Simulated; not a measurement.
Values are calculated unless marked as measured or tabulated.
All-electron atom: Ds90+ in [Ar] 3d2. Level of theory: Dirac Kohn-Sham, PBEsol, spin-unpolarised, spherical densities, point nucleus; open shells fill j = l - 1/2 first (a radial shooting solver on a logarithmic mesh with Libxc functionals).

Normalised radial functions P(r) = r R(r) (large component), r in bohr:

r	2p1/2	4s1/2
0.000455	0.3424	0.4380
0.0006419	0.4302	0.5216
0.0009054	0.5446	0.6132
0.001277	0.6958	0.7071
0.001816	0.9036	0.7942
0.002562	1.1790	0.8509
0.003613	1.5515	0.8485
0.005097	2.0483	0.7443
0.00719	2.6869	0.4898
0.01014	3.4474	0.0545
0.01431	4.2285	-0.5230
0.02034	4.8099	-1.0686
0.02869	4.8230	-1.1811
0.04047	4.0302	-0.4880
0.05709	2.5852	0.8760
0.08053	1.1369	1.7098
0.1136	0.2930	0.5309
0.1602	0.0355	-1.8967
0.2278	0.0014	-2.5387
0.3214	0.0000	-1.1042
0.4533	0.0000	-0.1540
0.6395	0.0000	-0.0050

2p1/2: eigenvalue -44269 eV, 0 radial nodes, <r> = 0.0323 bohr, 90 % of the charge inside 0.0565 bohr. 4s1/2 (empty): eigenvalue -8982.3 eV, 3 radial nodes at r = 0.0105, 0.0462, 0.123 bohr, <r> = 0.204 bohr, 90 % of the charge inside 0.290 bohr.

Time and hardware: the calculation behind this took 0.07 s on one thread (processor not recorded).
